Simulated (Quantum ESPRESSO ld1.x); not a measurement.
ld1.x (Quantum ESPRESSO 7.5) input

```
 &input
    atom='Cf',
    iswitch=1,
    rel=1,
    dft='PBE',
    config='[Rn] 5f8 6d1 7s0 7p0',
    prefix='ld1',
    max_out_wfc=37,
    file_charge='ld1.rho',
 /
```

Command: `OMP_NUM_THREADS=1 ld1.x < ld1.in > ld1.out`

Output (excerpt):

```
     Program LD1 v.7.5 starts

     --------------------------- All-electron run ----------------------------

     scalar relativistic calculation

     atomic number is 98.00
     dft =PBE   lsd =0 sic =0 latt =0  beta=0.20 tr2=1.0E-14
     Exchange-correlation= PBE
                           (   1   4   3   4   0   0   0)
     mesh =2149 r(mesh) =  99.38811 a.u. xmin = -8.00 dx = 0.00800
     1 Ry =  13.60569312 eV, c = 137.03599908

     n l     nl                  e(Ry)          e(Ha)          e(eV)
     1 0     1S 1( 2.00)     -9986.3936     -4993.1968   -135871.8066
     2 0     2S 1( 2.00)     -1915.8948      -957.9474    -26067.0772
     2 1     2P 1( 6.00)     -1550.9613      -775.4807    -21101.9040
     3 0     3S 1( 2.00)      -495.2954      -247.6477     -6738.8372
     3 1     3P 1( 6.00)      -395.5994      -197.7997     -5382.4043
     4 0     4S 1( 2.00)      -132.6721       -66.3361     -1805.0965
     4 1     4P 1( 6.00)      -100.2340       -50.1170     -1363.7533
     3 2     3D 1(10.00)      -318.1395      -159.0697     -4328.5082
     5 0     5S 1( 2.00)       -32.2440       -16.1220      -438.7025
     5 1     5P 1( 6.00)       -21.9157       -10.9579      -298.1789
     4 2     4D 1(10.00)       -70.7413       -35.3707      -962.4846
     6 0     6S 1( 2.00)        -6.5134        -3.2567       -88.6188
     5 2     5D 1(10.00)       -11.9026        -5.9513      -161.9434
     4 3     4F 1(14.00)       -40.5414       -20.2707      -551.5933
     6 1     6P 1( 6.00)        -3.9930        -1.9965       -54.3274
     5 3     5F 1( 8.00)        -2.7486        -1.3743       -37.3967
     6 2     6D 1( 1.00)        -1.8354        -0.9177       -24.9723
     7 0     7S 1( 0.00)        -1.8358        -0.9179       -24.9778
     7 1     7P 1( 0.00)        -1.3046        -0.6523       -17.7503

     final scf error:  4.1E-15 reached in  27 iterations

     Etot =  -65887.426797 Ry,  -32943.713399 Ha, -896444.109669 eV

     Ekin =   80035.238607 Ry,   40017.619304 Ha, 1088934.895518 eV
     Encl = -168905.855648 Ry,  -84452.927824 Ha,-2298081.238627 eV
     Eh   =   24041.150340 Ry,   12020.575170 Ha,  327096.513843 eV
     Exc  =   -1057.960096 Ry,    -528.980048 Ha,  -14394.280404 eV
```

Run on one thread of a shared host, so times are rough (Intel(R) Xeon(R) Processor @ 2.60GHz): 0.61 s of CPU time, 1.9 s wall, 27 iterations on 2149 mesh points.
